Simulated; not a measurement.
**What each rung costs, and what it gives**

Saddle point of CH$_{7}$GaO$_{2}$, closed shell (GaH₃O ([OH][GaH2]) + CH₄O ([CH3][OH]) → CH₅GaO ([CH3][O][GaH2]) + H₂O (still joined by a long Ga–O bond); bonds formed: O2–H5; dative contacts that become bonds: Ga1–O6; bonds broken: H5–O6; bonds weakened to dative contacts: Ga1–O2), PBE0-D4/def2-TZVP structure:

```tsv
atom	x (Å)	y (Å)	z (Å)
Ga1	-0.8665	-0.4516	-1.0918
O2	0.4354	-1.7739	-0.3681
H3	-0.6501	-0.2953	-2.6295
H4	-2.1841	-0.4961	-0.2568
H5	0.8132	-0.6956	-0.0178
O6	0.5202	0.5080	-0.0835
C7	0.2718	1.2010	1.1181
H8	1.0275	-2.1908	-0.9985
H9	-0.4216	0.6592	1.7725
H10	1.2124	1.3527	1.6549
H11	-0.1582	2.1824	0.9004
```

Barriers are electronic and count from the start structure reached by relaxing down the imaginary mode.

Basis: as named in each row; cores frozen in the correlated methods. Filled d shells of the heavier atoms are correlated. The def2 sets are not built for correlating such inner shells, so the correlated values are less sure here. B3LYP uses VWN-RPA correlation. Extrapolation: Hartree–Fock as exp(−7.88 √X), correlation as X^−2.97.

Times are rough, for one single point on 8 threads of a shared host (Intel Xeon Platinum 8488C).

The estimate by CCSD(T) at an estimated basis limit (MP2 extrapolated from triple and quadruple zeta, plus CCSD(T) − MP2 in triple zeta) is 0.377 eV.

```tsv
method	basis	time (s)	barrier (eV)	method less estimate
HF	STO-3G	under 1	-0.004	-0.381
SPW92	def2-SVP	under 1	-0.065	-0.443
PBE-D4	STO-3G	under 1	-0.721	-1.099
PBE-D4	def2-SVP	under 1	0.101	-0.276
B3LYP-D4	6-31G	under 1	0.183	-0.194
PBE0-D4	def2-SVP	under 1	0.188	-0.190
SPW92	def2-TZVPP	under 1	0.043	-0.335
PBE-D4	def2-TZVPP	1	0.204	-0.173
BLYP-D4	def2-TZVPP	1	0.281	-0.097
B3LYP-D4	def2-TZVPP	1	0.331	-0.046
PBE0-D4	def2-TZVPP	1	0.280	-0.097
BHLYP-D4	def2-TZVPP	2	0.429	0.052
r2SCAN-D4	def2-TZVPP	2	0.255	-0.122
CAM-B3LYP-D4	def2-TZVPP	2	0.333	-0.044
r2SCAN0-D4	def2-TZVPP	2	0.310	-0.068
wB97M-V	def2-SVP	2	0.251	-0.127
PBE-QIDH	def2-TZVPP	3	0.325	-0.052
B2PLYP	def2-TZVPP	3	0.346	-0.032
RPA on PBE	def2-TZVPP	3	0.343	-0.034
B97M-V	def2-TZVPP	3	0.393	0.016
wB97X-V	def2-TZVPP	3	0.353	-0.024
wB97M-V	def2-TZVPP	4	0.359	-0.018
CCSD(T)	def2-SVP	4	0.313	-0.065
MP2	def2-QZVPP	13	0.329	-0.048
CCSD(T)	def2-TZVPP	58	0.360	-0.018
```

All methods are single points on the PBE0-D4 structures; a negative value means that the method puts the saddle structure below the start.

No T1 diagnostic of these runs exceeds 0.013.

Labels in which every atom is bracketed show which atoms are joined, not bond orders.
